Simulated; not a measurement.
`F[SiH](F)[SiH2]Cl` + `C#CC#CC` → `CC#C[SiH2]Cl` + `C#C[SiH](F)F`  (formal exchange of groups at the Si–Si bond)

Program: an electronic-structure code. Geometries: PBE0-D4/def2-TZVP. ΔE: electronic, gas phase. CCSD(T)/CBS is the MP2 limit (def2-TZVPP, def2-QZVPP) plus CCSD(T) − MP2 in def2-TZVPP, frozen cores. Functionals use def2-TZVPP. B3LYP here is the variant with VWN-RPA as its local correlation; programs differ in this. Each species was taken in one conformer, which may not be the lowest.

| level | ΔE (kJ/mol) | difference from CCSD(T)/CBS |
| --- | --- | --- |
| r2SCAN-D4 | -76.9 | 22.8 |
| B3LYP-D4 | -77.2 | 22.5 |
| B2PLYP | -90.0 | 9.7 |
| PBE | -55.4 | 44.3 |
| r2SCAN | -76.9 | 22.8 |
| B3LYP | -77.3 | 22.4 |
| HF/def2-TZVPP | -114.4 | -14.7 |
| MP2/def2-TZVPP | -103.6 | -3.9 |
| SCS-MP2/def2-TZVPP | -107.2 | -7.5 |
| CCSD(T)/def2-TZVPP | -101.2 | -1.5 |
| HF/def2-QZVPP | -115.0 | -15.3 |
| MP2/def2-QZVPP | -102.9 | -3.2 |
| SCS-MP2/def2-QZVPP | -106.7 | -7.0 |
| HF/CBS(def2) | -115.1 | -15.4 |
| MP2/CBS(def2) | -102.1 | -2.4 |
| CCSD/CBS(def2) | -102.9 | -3.2 |
| CCSD(T)/CBS | -99.7 | 0 |

Largest T1 diagnostic among the species: 0.013.

From PBE to PBE0 (25 % exact exchange), in def2-TZVPP and without D4, ΔE moves by −13.8 kJ/mol. In def2-TZVPP, CCSD(T) changes the Hartree–Fock value by +13.2 kJ/mol (the triples alone add +3.2 kJ/mol) and MP2 changes it by +10.8 kJ/mol.

CCSD(T)/CBS has its own doubt, a few kJ/mol and more with outer-core shells, so smaller differences from it don't rank the levels.

Wall times of runs on species here (7 to 10 atoms): PBE0-D4/def2-TZVPP single point (4 runs), 2.7 to 2.8 s each; r2SCAN-D4/def2-TZVPP single point (4 runs), 3.3 to 4.7 s each; PBE0-D4/def2-TZVP relaxation (4 runs), 20 to 27 s each; PBE0-D4/def2-TZVP vibrational analysis (3 runs), 67 s to 1.9 min each. They ran on 2 to 4 threads of Arm Neoverse V1 or Intel Xeon Platinum 8375C (where recorded). Some hosts were shared, and the program was a development build.
